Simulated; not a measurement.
Species: Cm. Configuration: [Rn] 5f7 6d1 7s2.

Method: scalar-relativistic Kohn-Sham, PBE, spin-polarised, spherical densities, finite nucleus; open shells are filled with parallel spins first (spin-orbit coupling, left out, can overturn this in heavy ions); Fermi nuclear charge, rms radius 5.8153 fm; hard spherical wall at 4 bohr; computed with a radial shooting solver on a logarithmic mesh with Libxc functionals.

Energy parts (Ry):
total: -62397.0386
kinetic: 74675.0267
electron-nucleus: -159182.3249
Hartree: 23131.2564
exchange-correlation: -1020.9968

Orbitals (lengths in bohr, moments of r in powers of bohr):
\begin{tabular}{lrrr}
orbital & occ. & eigenvalue (Ry) & <r> \\ \hline
1s down & 1 & -9458.676 & 0.01280 \\
1s up & 1 & -9458.676 & 0.01280 \\
2s up & 1 & -1797.726 & 0.05371 \\
2s down & 1 & -1797.723 & 0.05371 \\
2p up & 3 & -1471.113 & 0.05065 \\
2p down & 3 & -1471.110 & 0.05065 \\
3s up & 1 & -459.8223 & 0.1387 \\
3s down & 1 & -459.7625 & 0.1387 \\
3p up & 3 & -370.0355 & 0.1439 \\
3p down & 3 & -369.9725 & 0.1439 \\
3d up & 5 & -296.9535 & 0.1312 \\
3d down & 5 & -296.9036 & 0.1312 \\
4s up & 1 & -119.7284 & 0.2989 \\
4s down & 1 & -119.6894 & 0.2989 \\
4p up & 3 & -90.43240 & 0.3237 \\
4p down & 3 & -90.40017 & 0.3237 \\
4d up & 5 & -62.64191 & 0.3351 \\
4d down & 5 & -62.60591 & 0.3351 \\
4f up & 7 & -33.84531 & 0.3275 \\
4f down & 7 & -33.78766 & 0.3274 \\
5s up & 1 & -26.79630 & 0.6143 \\
5s down & 1 & -26.60508 & 0.6127 \\
5p up & 3 & -17.57196 & 0.6936 \\
5p down & 3 & -17.32355 & 0.6913 \\
5d up & 5 & -8.30703 & 0.8064 \\
5d down & 5 & -8.00774 & 0.8036 \\
6s up & 1 & -3.56768 & 1.351 \\
6s down & 1 & -3.26882 & 1.364 \\
6p up & 3 & -1.38841 & 1.677 \\
6p down & 3 & -1.15494 & 1.707 \\
5f up & 7 & 0.04879 & 1.219 \\
5f down & 0 & 0.35417 & 1.251 \\
6d up & 1 & 0.54271 & 2.186 \\
6d down & 0 & 0.69242 & 2.220 \\
7s up & 1 & 0.69338 & 2.481 \\
7s down & 1 & 0.81428 & 2.492 \\
7p up & 0 & 1.66131 & 2.506 \\
7p down & 0 & 1.78850 & 2.501 \\
6f up & 0 & 2.30666 & 2.478 \\
6f down & 0 & 2.42607 & 2.468 \\
7d up & 0 & 3.30246 & 2.385 \\
7d down & 0 & 3.44583 & 2.373 \\
\end{tabular}

The highest occupied level is 7s down at 11.079 eV. The configuration is held as typed, so some empty levels lie below it. Spin moment in Bohr magnetons: 8. The electron density at the nucleus is 9.652e+06 e/bohr^3 (large components only). The density falls to 0.001 e/bohr^3 at r = 3.74 bohr.

The calculation behind this needed 0.27 s of wall time on one thread (processor not recorded).
